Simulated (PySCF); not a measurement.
**What settings do to a single point of [Sm(CO)2]3+**

The sound run of [Sm(CO)2]3+ (singlet in the valence; each metal's 4f electrons, 5 of them, lie in its core potential, out of spins and levels) uses PySCF 2.14.0, RKS PBE, Sm lcecp-1-SVP with ECP51, C def2-SVP, O def2-SVP; non-relativistic Hamiltonian with scalar-relativistic core potentials where named; density fitting; no spin-orbit coupling, grid (50, 194), threshold 1e-8 Eh and 55 cycles, at the relaxed geometry:

```xyz
5

Sm   -0.0484    1.2259    0.0000
C     0.0083   -0.2107    2.2256
O     0.0320   -0.8107    3.1792
C     0.0083   -0.2107   -2.2256
O     0.0320   -0.8107   -3.1792
```

There Sm1 has a Mulliken charge of 2.33 e and the dipole about the centre of mass is 1.51 D. Each run below changes one thing and starts from free metal ions and neutral atoms unless it says otherwise; with 55 cycles, smearing, a level shift and second-order steps follow where DIIS fails, and their cycles count. Energy shifts count from the sound run. On f atoms grids over 110 angular points are at least (60, 302).

```json
{"change": "threshold 1e-05", "outcome": "converged", "cycles": "9", "energy shift (eV)": "0.0000", "largest force component (eV/Å)": "0.01", "charge on Sm1 (e)": "2.33", "dipole about the centre of mass (D)": "1.50"}
{"change": "O3 put 0.8 Å from Sm1, limit 69 cycles", "outcome": "not converged", "cycles": "69", "energy shift (eV)": "–", "largest force component (eV/Å)": "–", "charge on Sm1 (e)": "–", "dipole about the centre of mass (D)": "–"}
```

Problem. One further run converged with energy shift (eV) -0.0120, largest force component (eV/Å) 0.06, charge on Sm1 (e) 2.33, dipole about the centre of mass (D) 1.51. Which change was it?
A. spin (2S) set to 1, limit 59 cycles
B. grid (40, 110)
C. start from a density of up to 30 smeared cycles (not counted)

Solution. B.

Problem. And the other changes listed?

Solution. 
| change | outcome | cycles | energy shift (eV) | largest force component (eV/Å) | charge on Sm1 (e) | dipole about the centre of mass (D) |
| --- | --- | --- | --- | --- | --- | --- |
| start from a density of up to 30 smeared cycles (not counted) | converged | 7 | 0.0000 | 0.00 | 2.33 | 1.51 |
| spin (2S) set to 1, limit 59 cycles | refused | – | – | – | – | – |

Forces carry noise of the integration grid, about 0.01 to 0.03 eV/Å.

An lcecp potential fixes the number of 4f electrons, so in runs with it no electron can move into or out of that shell.

Cost: 6 of the runs behind this (PySCF; inputs of 5 atoms; 1 unconverged or failed) lasted 2.3 to 35 s of wall time each (median 4.2 s), on 2 threads of Arm Neoverse V2. The hosts were shared, so the times are rough.
